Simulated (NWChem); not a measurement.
Species: BNH$_{6}$; SMILES of its parts B.N

```xyz
8

B      0.0000     0.0000     0.9161
H      0.8345     0.8345     1.2417
H     -1.1400     0.3055     1.2417
H      0.3055    -1.1400     1.2417
N      0.0000     0.0000    -0.7196
H      0.9188    -0.2462    -1.0894
H     -0.2462     0.9188    -1.0894
H     -0.6726    -0.6726    -1.0894
```
Atoms are numbered in this order, from 1.

Computed with NWChem. Pople sets run with spherical d functions. Coordinates come from a PBE0/def2-SVP optimisation. Total energies compare along this basis series because the functional is fixed.

```tsv
level	basis functions	energy (Ha)	highest occupied level (eV)	orbital gap (eV)	dipole (D)
B3LYP/STO-3G	16	-82.1699	-5.36	12.83	5.98
B3LYP/3-21G	30	-82.7655	-7.15	8.42	5.99
B3LYP/6-31G*	40	-83.2112	-7.19	7.94	5.71
B3LYP/6-31+G*	48	-83.2179	-7.48	6.53	5.61
B3LYP/6-311G**	72	-83.2488	-7.53	7.31	5.61
B3LYP/6-311++G**	86	-83.2496	-7.57	6.46	5.53
```
